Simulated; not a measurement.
Ta IV, 70 electrons, occupied as [Kr] 4d10 4f14 5s2 5p4 5d4 (not the ground configuration). Method: Dirac Kohn-Sham, exchange-only PBE, spin-unpolarised, spherical densities, finite nucleus; open shells are shared between the two j in proportion to 2j + 1; Fermi nuclear charge, rms radius 5.3507 fm; computed with a radial shooting solver on a logarithmic mesh with Libxc functionals.

Spin-orbit splittings of the eigenvalues, e(l+1/2) - e(l-1/2), with zeta = 2 splitting/(2l+1) and mean radii in bohr:

2p: occ. 6; splitting (eV) 1270; zeta (eV) 846.9; <r> j=l-1/2 0.06487; <r> j=l+1/2 0.07271
3p: occ. 6; splitting (eV) 273.5; zeta (eV) 182.3; <r> j=l-1/2 0.1942; <r> j=l+1/2 0.2088
3d: occ. 10; splitting (eV) 59.58; zeta (eV) 23.83; <r> j=l-1/2 0.1829; <r> j=l+1/2 0.1874
4p: occ. 6; splitting (eV) 62.95; zeta (eV) 41.97; <r> j=l-1/2 0.4645; <r> j=l+1/2 0.4976
4d: occ. 10; splitting (eV) 11.57; zeta (eV) 4.627; <r> j=l-1/2 0.5164; <r> j=l+1/2 0.5278
4f: occ. 14; splitting (eV) 2.002; zeta (eV) 0.5720; <r> j=l-1/2 0.6263; <r> j=l+1/2 0.6362
5p: occ. 4; splitting (eV) 9.297; zeta (eV) 6.198; <r> j=l-1/2 1.194; <r> j=l+1/2 1.289
5d: occ. 4; splitting (eV) 0.9100; zeta (eV) 0.3640; <r> j=l-1/2 1.758; <r> j=l+1/2 1.802

Time and hardware: the run behind this took 0.17 s of wall time on one thread (processor not recorded).
